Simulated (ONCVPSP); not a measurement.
# Configuration tests for astatine (At) (ONCV)

At (Z = 85), optimised norm-conserving Vanderbilt (ONCV), made with ONCVPSP 4.0.1 (LDA (Perdew-Wang 92), scalar-relativistic). Core [Kr] 4d10 4f14, reference 5s2 5p6 5d10 6s2 6p5. Waves: 5s+6s: rc 1.20 bohr, ncon 4, nbas 7, qcut 9.2 1/bohr, 2 projectors; 5p+6p: rc 1.35 bohr, ncon 4, nbas 7, qcut 9 1/bohr, 2 projectors; 5d: rc 1.65 bohr, ncon 3, nbas 8, qcut 6.5 1/bohr, 3 projectors, debl 2.7 Ha. Local part: polynomial inside 0.90 bohr (lpopt 3, dvloc0 3 Ha). Core correction: Teter function fitted to the true core (icmod 2), fcfact 0.15.

Energies are relative to the spin-unpolarised reference configuration 5s2 5p6 5d10 6s2 6p5; without spin polarisation the order of configurations can differ from experiment.

```tsv
valence configuration	charge	ΔE all-electron (eV)	error AE − PS (meV)
5s2 5p6 5d10 6s2 6p4	+1	10.687	-4.7
5s2 5p6 5d9 6s2 6p6	0	34.709	+54
```

Problem. What are ΔE and the potential's error for 5s2 5p6 5d10 6s2 6p2?

Solution. ΔE = 57.595 eV all-electron; the error (AE − PS) is -30 meV.

Problem. What are ΔE and the potential's error for 5s2 5p6 5d10 6s2 6p3?

Solution. ΔE = 29.644 eV all-electron; the error (AE − PS) is -14 meV.

Cost: the ONCVPSP run behind this took 4.2 s (wall time) on one thread (processor not recorded).
